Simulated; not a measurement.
Harmonic frequencies (cm⁻¹) at PBE0-D4/def2-TZVP from the program: 46, 86, 102, 106, 117, 146, 207, 256, 268, 293, 466, 508, 530, 750, 1166, 1402, 1405, 3014, 3107, 3108, 3977.

Each molecule was computed in one conformer, which needn't be the lowest.

Problem. Which molecule is it?
A. `C#[C][Zr]([OH])([C]#C)[C]#C`
B. `[CH3][Zr]([OH])([I])[I]`
C. `C[O][Zr]([OH])([OH])[SH]`
D. `[OH][Zr]([Cl])([Cl])[I]`

Solution. B.

Wall times of runs on species here: PBE0-D4/def2-TZVP vibrational analysis (4 runs), 74 s to 3.5 min each. They ran on 2 to 4 threads of AMD EPYC 7R13 or Arm Neoverse N1 (where recorded), plus one NVIDIA H100 GPU for 3 of the runs. Some shared hosts and GPUs; development build.
